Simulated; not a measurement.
Results at the PBE0-D4/def2-TZVP geometry: HOMO energy (PBE/def2-TZVPP) -5.66 eV; LUMO energy (PBE0/def2-TZVPP) -1.99 eV; HOMO–LUMO gap (PBE/def2-TZVPP) 2.72 eV.

Each molecule was computed in one conformer, which needn't be the lowest.

(1) Which molecule gave them?
A. `C[AsH][AlH2]`
B. `C1=N[AsH]O1`
C. `O[AsH]CS`
D. `BC(=C)NCF`

Results:

(1) D. The others give `O[AsH]CS`: -5.61, -0.38, 4.33; `C1=N[AsH]O1`: -6.54, -1.83, 3.78; `C[AsH][AlH2]`: -5.64, -1.68, 3.23.

Wall-clock times of runs on species here: PBE0-D4/def2-TZVP vibrational analysis (4 runs), 69 s to 3.8 min each. They ran on 2 to 4 threads of Arm Neoverse V1 or Arm Neoverse V2 (where recorded). Some shared hosts; development build.
